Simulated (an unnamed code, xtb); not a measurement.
One start relaxed at several levels (xtb for GFN2-xTB, else the unnamed code in def2-TZVP; correlated levels with the program's default frozen cores; the unnamed code runs restricted): AsH3, start shape: trigonal planar.

```xyz
4

As     0.0000     0.0000     0.0000
H     -0.0772     1.0764    -0.9880
H     -1.1646    -0.3199     0.8259
H      1.2418    -0.7565     0.1622
```
Charge 0, spin multiplicity 1.

The start has about D3h symmetry, which a relaxation tends to keep; saddle points are then followed down their imaginary modes, and whether a run stops on one can hang on numerical noise. Bonds are judged by distance (1.2 times the sum of covalent radii, 1.32 for bridging hydrogen, 1.5 where pieces are held stiffly; atoms across a flat four-ring of two O, N, S or halogen bridges, and doubly bridged s-block atoms, are not joined).

```tsv
level	first stationary point	lowering from it (kcal/mol)	final structure	point group	As–H bonds (Å)	lowest mode (cm⁻¹)	rough cost (core-s, shared machine)
GFN2-xTB	first-order saddle, 1743i cm⁻¹	62.8	same bonds, pyramidal, angles summing to 268°	C3v	1.496	1002	-
HF	first-order saddle, 1215i cm⁻¹	41.2	same bonds, pyramidal, angles summing to 283°	C3v	1.511	1006	10
MP2	first-order saddle, 1094i cm⁻¹	38.3	same bonds, pyramidal, angles summing to 278°	C3v	1.509	946	30
CCSD(T)	?	?	?	C3v	?	?	200
```

**Question.** Estimate the withheld CCSD(T) entries.

**Answer.** 
- CCSD(T), first stationary point: first-order saddle, 1124i cm⁻¹
- CCSD(T), lowering from it (kcal/mol): 39.7
- CCSD(T), final structure: same bonds, pyramidal, angles summing to 277°
- CCSD(T), As–H bonds (Å): 1.519
- CCSD(T), lowest mode (cm⁻¹): 941
